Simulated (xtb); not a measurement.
H3BN, charge +1, quintet, at a GFN2-xTB geometry of the parent state (a higher spin typed on purpose: for a closed-shell molecule this is an excited state).

The xtb input:
```
$ xtb mol.xyz --gfn 2 --chrg 1 --uhf 4 --json

# file mol.xyz
5

B      0.72191147    -0.07271956     0.28604142
N     -0.47574358     0.04792259    -0.18850285
H      1.78645177    -0.17995280     0.70784191
H     -0.95409398     0.93158201    -0.39777808
H     -1.11171008    -0.72348951    -0.42075099
```

Task: What is the computed partial charges in atom order (xtb with GFN2-xTB)?

Result: B1 -0.06, N2 0.08, H3 0.43, H4 0.27, H5 0.27

Task: Estimate the total energy that GFN2-xTB returns for this input.

Result: -4.7021 Eh
